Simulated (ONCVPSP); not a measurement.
## Building the ONCV potential for thorium (PBE, scalar-relativistic).

```json
{
  "Element": "Th",
  "Generator": "ONCVPSP 4.0.1",
  "Type": "optimised norm-conserving Vanderbilt (ONCV)",
  "Functional": "PBE",
  "Relativity": "scalar-relativistic",
  "Frozen core": "[Xe] 4f14",
  "Valence charge": "22",
  "Reference configuration": "5d10 6s2 6p6 6d2 7s0.5 (charge +1.5)",
  "Partial waves": "6s+7s: rc 2.50 bohr, ncon 4, nbas 9, qcut 4 1/bohr, 3 projectors, debl 2.3 Ha; 6p: rc 3.00 bohr, ncon 3, nbas 6, qcut 3.9 1/bohr, 2 projectors, debl 1 Ha; 5d+6d: rc 1.30 bohr, ncon 5, nbas 10, qcut 9.7 1/bohr, 2 projectors; f scattering state at 0.42 Ha: rc 3.15 bohr, ncon 4, nbas 7, qcut 3.4 1/bohr, 2 projectors, debl 3.3 Ha",
  "Local potential": "polynomial inside 1.20 bohr (lpopt 5, dvloc0 2 Ha)",
  "Core correction": "none"
}
```

In the p channel the program set the typed energies aside and used -1.200, 0.050 Ha. In the f channel the program set the typed energies aside and used -0.482, 2.818 Ha.

All-electron outer shells of the reference configuration (PBE, scalar-relativistic, ld1.x):

```
shell  level (eV)  outermost node (bohr)  outermost maximum (bohr)
   5d     -100.30                   0.44                      0.83
   6s      -55.25                   0.81                      1.42
   6p      -32.65                   0.92                      1.67
   7s      -12.17                   1.81                      3.32
   6d      -11.70                   1.12                      2.34
```

(1) Estimate the cutoffs (Ha) at which the residual kinetic energy of the hardest occupied pseudo-wave falls to 1 and 0.1 mHa per electron.

(2) Does the potential have ghost states?

Results:

(1) 39 Ha and 44 Ha.

(2) Ghosts flagged at negative energy: s at -64.1 eV; GHOST(+) flagged for f at 278.0 eV. A true bound ghost makes a file unfit for plane-wave use.

4 of 4 tests not solved or not reliable.

Run time: the ONCVPSP run behind this took 6.9 s (wall time) on one thread (processor not recorded).
